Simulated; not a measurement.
Species: Re XI. Configuration: [Kr] 4d10 4f14 5s1 5p4 (not the ground configuration).

Method: scalar-relativistic Kohn-Sham, LDA (Slater exchange, Perdew-Wang correlation), spin-polarised, spherical densities, finite nucleus; open shells are filled with parallel spins first (spin-orbit coupling, left out, can overturn this in heavy ions); Fermi nuclear charge, rms radius 5.3698 fm; computed with a radial shooting solver on a logarithmic mesh with Libxc functionals.

Energy parts (hartree):
total: -16648.9594
kinetic: 18388.7206
electron-nucleus: -40812.6650
Hartree: 6089.9386
exchange-correlation: -314.9535

Orbitals (lengths in bohr, moments of r in powers of bohr; r(max) is where P^2 peaks):
orbital  occ.  eigenvalue (hartree)       <r^4>      <r^2>      <r>   r(max)
1s up       1             -2636.742   5.471e-07  0.0004486  0.01805  0.01125
1s down     1             -2636.723   5.471e-07  0.0004486  0.01805  0.01125
2s up       1             -462.4102  0.00008184   0.006884  0.07627  0.06457
2s down     1             -462.3994  0.00008183   0.006884  0.07627  0.06457
2p up       3             -404.6273  0.00006456   0.005710  0.06836  0.05303
2p down     3             -404.6142  0.00006456   0.005710  0.06836  0.05303
3s up       1             -111.7557    0.003000    0.04463   0.1976   0.1821
3s down     1             -111.7446    0.002999    0.04463   0.1976   0.1821
3p up       3             -94.70798    0.003235    0.04543   0.1979   0.1804
3p down     3             -94.69611    0.003234    0.04543   0.1979   0.1804
3d up       5             -75.31994    0.002493    0.03763   0.1792   0.1468
3d down     5             -75.30833    0.002492    0.03763   0.1792   0.1468
4s up       1             -28.14019     0.06969     0.2193   0.4407   0.4126
4s down     1             -28.11973     0.06950     0.2191   0.4405   0.4127
4p up       3             -22.54109     0.09265     0.2496   0.4685   0.4330
4p down     3             -22.51776     0.09217     0.2492   0.4681   0.4330
4d up       5             -15.50242      0.1326     0.2881   0.4990   0.4430
4d down     5             -15.47286      0.1311     0.2868   0.4980   0.4429
4f up       7              -7.64856      0.2967     0.3830   0.5613   0.4146
4f down     7              -7.60382      0.2859     0.3765   0.5570   0.4139
5s up       1              -8.95699       1.588      1.066   0.9781   0.9158
5s down     0              -8.82168       1.590      1.064   0.9771   0.9129
5p up       3              -7.36911       2.426      1.312    1.084    1.011
5p down     1              -7.23110       2.461      1.319    1.086    1.009

The highest occupied level is 5p down at -196.77 eV. The configuration is held as typed, so some empty levels lie below it. The density falls to 0.001 e/bohr^3 at r = 2.29 bohr.

Cost: the run behind this took 0.34 s on one thread (processor not recorded).
